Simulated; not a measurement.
Ag2+, configuration [Kr] 4d(3/2: 4, 5/2: 4) 5s1 (not the ground configuration). Calculated with a radial shooting solver on a logarithmic mesh with Libxc functionals: Dirac Kohn-Sham, PBE, spin-unpolarised, spherical densities, finite nucleus; Fermi nuclear charge, rms radius 4.5454 fm.

Normalised radial functions P(r) = r R(r) (large component), r in bohr:

```
   r/bohr * 4d5/2 (the largest magnitude, 0.945, reaches the edge; | marks zero)
 0.001637                             *
 0.002166                             *
 0.002889                             *
 0.003823                             *
 0.005058                             *
 0.006747                             *
 0.008927                             *
  0.01181                             *
  0.01575                             *
  0.02084                             *
  0.02758                             *
  0.03678                             |*
  0.04867                             | *
  0.06439                             |  *
  0.08589                             |    *
   0.1136                             |       *
   0.1504                             |          *
   0.2005                             |             *
   0.2653                             |            *
   0.3511                             |      *
   0.4683                          *  |
   0.6196             *               |
   0.8198    *                        |
    1.093  *                          |
    1.447       *                     |
    1.914              *              |
    2.553                      *      |
    3.378                          *  |
    4.469                            *|
    5.961                             *
    7.887                             *
```

4d5/2: eigenvalue -32.671 eV, 1 radial node at r = 0.432 bohr, <r> = 1.27 bohr, 90 % of the charge inside 1.99 bohr.

Timing: the calculation behind this took 0.12 s (wall time) on one thread (processor not recorded).
